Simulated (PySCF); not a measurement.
Cartesian coordinates in Å; atom numbers follow the order of the lines, from 1:
```xyz
16

N     3.5183    0.7787    1.1422
C     2.4483    0.6362    0.7572
C     1.1322    0.4425    0.2650
C     0.2930    1.4768    0.2327
S    -1.4104    1.4356   -0.3858
O    -2.1935    2.1697    0.6048
C    -1.6257   -0.3763   -0.0468
C    -0.5457   -1.1029   -0.8240
C     0.8159   -0.9668   -0.1492
H     0.5862    2.4580    0.5753
H    -2.6241   -0.6370   -0.3945
H    -1.5662   -0.5387    1.0281
H    -0.5013   -0.6835   -1.8326
H    -0.7906   -2.1631   -0.9161
H     1.6048   -1.3256   -0.8160
H     0.8512   -1.5947    0.7483
```

Geometry: GFN2-xTB; GIAO shifts from PySCF, gas phase, non-relativistic, averaged over equivalent atoms.

At OLYP/6-31G* (144 basis functions, 36 s wall time on 1 thread of an Intel Xeon Platinum 8488C, shared host):
```csv
atoms,δ (ppm)
N1,259.0
C4,146.6
C3,105.4
C2,101.4
C7,51.4
C9,32.0
C8,21.1
O6,43.3
H10,6.85
H11,3.00
H12,2.69
H16,2.55
H15,2.28
H14,1.99
H13,1.88
```

δ = σ(ref) − σ, references computed at the same level: 15N (σref 255.76) against NH3; TMS for 13C (σref 191.90), 1H (σref 32.48); H2O for 17O (σref 318.69).

Estimate the result of repeating the calculation with PBE0/pcSseg-1.

## Answers


```json
{"atoms": "N1", "δ at PBE0/pcSseg-1": "319.4", "change": "+60.4"}
{"atoms": "C4", "δ at PBE0/pcSseg-1": "166.0", "change": "+19.4"}
{"atoms": "C3", "δ at PBE0/pcSseg-1": "121.7", "change": "+16.3"}
{"atoms": "C2", "δ at PBE0/pcSseg-1": "121.9", "change": "+20.5"}
{"atoms": "C7", "δ at PBE0/pcSseg-1": "56.4", "change": "+5.0"}
{"atoms": "C9", "δ at PBE0/pcSseg-1": "33.4", "change": "+1.4"}
{"atoms": "C8", "δ at PBE0/pcSseg-1": "21.0", "change": "-0.1"}
{"atoms": "O6", "δ at PBE0/pcSseg-1": "55.2", "change": "+11.9"}
{"atoms": "H10", "δ at PBE0/pcSseg-1": "7.34", "change": "+0.49"}
{"atoms": "H11", "δ at PBE0/pcSseg-1": "3.30", "change": "+0.30"}
{"atoms": "H12", "δ at PBE0/pcSseg-1": "2.73", "change": "+0.04"}
{"atoms": "H16", "δ at PBE0/pcSseg-1": "2.48", "change": "-0.07"}
{"atoms": "H15", "δ at PBE0/pcSseg-1": "2.28", "change": "+0.00"}
{"atoms": "H14", "δ at PBE0/pcSseg-1": "2.06", "change": "+0.07"}
{"atoms": "H13", "δ at PBE0/pcSseg-1": "1.66", "change": "-0.22"}
```

Chemical shifts δ = σref − σ; 15N (267.73 ppm) against NH3; TMS for 13C (186.93 ppm), 1H (31.72 ppm); 17O (336.08 ppm) vs H2O, all at this level.

The largest change is at N1 (nitrile nitrogen). Cost: 195 basis functions, 47 s wall time on 1 thread of an Intel Xeon Platinum 8488C, shared host. The order of the carbon signals changes between the two levels.

Experimental scales use liquid or dissolved standards, which lie at an offset from isolated NH3 (liquid NH3: subtract about 20 ppm) and H2O (liquid H2O: subtract about 36 ppm). Unscaled 15N shifts of sp2 nitrogen often come out too high even then, by a few to some tens of ppm.
